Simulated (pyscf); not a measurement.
`[O]=[CH][O-]` → `[O]=[C-][OH]` (hydrogen shift; singlet surface; C–H broken, H–O formed). Single points on ωB97X-D3(BJ)/def2-SVPD structures (PySCF, gas phase). Correlated levels are frozen-core, on RHF or UHF. ΔMP2 is the change of the MP2 total energy from the triple- to the quadruple-zeta basis. Energies in kcal/mol from the reactant's lowest minimum found.

```
level                               barrier  reaction energy
----------------------------------  -------  ---------------
PBE/def2-TZVPD                         62.1            +36.8
PBE0-D3(BJ)/def2-TZVPD                 68.0            +38.4
M06-2X/def2-TZVPD                      68.7            +35.8
HF/def2-TZVPD                          84.3            +38.0
MP2/def2-QZVPPD                        65.7            +37.6
CCSD(T)/def2-TZVPPD                    67.2            +34.7
CCSD(T)/def2-TZVPPD + ΔMP2(QZVPPD)     67.3            +34.7
```

On the product side the descent ends in a point that may be a rotor saddle (no frequency run), 1.5 kcal/mol over the lowest minimum found and 31.0 kcal/mol under the saddle at ωB97X-D3(BJ)/def2-TZVPD. At ωB97X-D3(BJ)/def2-TZVPD the barrier from the zero used here is 69.7 kcal/mol. One saddle was located; it need not be the lowest between these sides. The CCSD(T) − MP2 part came from the unnamed code, without density fitting, on the same reference.
